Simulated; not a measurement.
The numbers below are computed, except where a source is named.
Ts I, 117 electrons, occupied as [Rn] 5f14 6d9 7s2 7p5 7d1 (a chosen configuration; the ground configuration is not known).

Level of theory: Dirac Kohn-Sham, PBE, spin-unpolarised, spherical densities, finite nucleus; open shells are shared between the two j in proportion to 2j + 1; Fermi nuclear charge, rms radius 6.13 fm (estimated from 0.836 A^(1/3) + 0.57 fm) (a radial shooting solver on a logarithmic mesh with Libxc functionals).

Energy parts (eV):
| part | energy |
|---|---|
| total | -1456500.07 |
| kinetic | 2198570.05 |
| electron-nucleus | -4142397.02 |
| Hartree | 508295.87 |
| exchange-correlation | -20968.97 |

Orbitals (lengths in bohr, moments of r in powers of bohr; r(max) is where P^2 peaks):
orbital,occ.,eigenvalue (eV),<r>,<1/r>,r(max),small-component weight
1s1/2,2,-216209.9,0.008990,209.5,0.004635,2.31e-01
2s1/2,2,-44949.79,0.03680,57.21,0.03164,5.77e-02
2p1/2,2,-44041.83,0.02801,58.86,0.01977,5.89e-02
2p3/2,4,-30015.48,0.04237,30.32,0.03280,4.27e-02
3s1/2,2,-12186.60,0.09839,19.72,0.09198,2.03e-02
3p1/2,2,-11693.06,0.09029,20.00,0.08294,2.06e-02
3p3/2,4,-8274.769,0.1159,12.43,0.1080,1.57e-02
3d3/2,4,-7453.817,0.09851,12.33,0.08127,1.56e-02
3d5/2,6,-6906.064,0.1053,11.33,0.08720,1.47e-02
4s1/2,2,-3575.431,0.2113,8.309,0.2042,8.03e-03
4p1/2,2,-3322.060,0.2060,8.304,0.1979,8.00e-03
4p3/2,4,-2333.512,0.2522,5.746,0.2432,6.14e-03
4d3/2,4,-1929.879,0.2430,5.579,0.2292,5.90e-03
4d5/2,6,-1778.828,0.2548,5.218,0.2404,5.54e-03
4f5/2,6,-1251.147,0.2337,5.011,0.1952,5.17e-03
4f7/2,8,-1206.061,0.2392,4.877,0.1999,5.02e-03
5s1/2,2,-983.7829,0.4150,3.841,0.4048,3.12e-03
5p1/2,2,-866.0303,0.4191,3.762,0.4062,3.03e-03
5p3/2,4,-573.7251,0.5071,2.774,0.4896,2.26e-03
5d3/2,4,-399.7562,0.5306,2.577,0.5022,2.01e-03
5d5/2,6,-359.8425,0.5554,2.428,0.5246,1.87e-03
5f5/2,6,-151.5232,0.6195,2.093,0.5515,1.45e-03
5f7/2,8,-142.3668,0.6338,2.038,0.5630,1.39e-03
6s1/2,2,-211.8416,0.8241,1.753,0.7864,1.01e-03
6p1/2,2,-166.0924,0.8659,1.653,0.8163,9.17e-04
6p3/2,4,-97.2884,1.076,1.236,1.001,6.14e-04
6d3/2,3.6,-41.7566,1.289,1.014,1.142,4.25e-04
6d5/2,5.4,-35.2687,1.369,0.9473,1.204,3.78e-04
7s1/2,2,-29.9791,1.834,0.7201,1.662,2.19e-04
7p1/2,1.66667,-17.8462,2.100,0.6222,1.846,1.65e-04
7p3/2,3.33333,-8.5743,2.836,0.4444,2.427,8.67e-05
7d3/2,0.4,-0.7290,6.971,0.1885,4.613,1.29e-05
7d5/2,0.6,-0.6072,7.849,0.1654,5.480,9.46e-06

The highest occupied level is 7d5/2 at -0.607 eV. Summed over all electrons, <r^2> = 155.8 bohr^2, which gives a Langevin (diamagnetic) susceptibility term of -123 x 10^-6 cm^3/mol.

The calculation behind this took 0.26 s of wall time on one thread (processor not recorded).
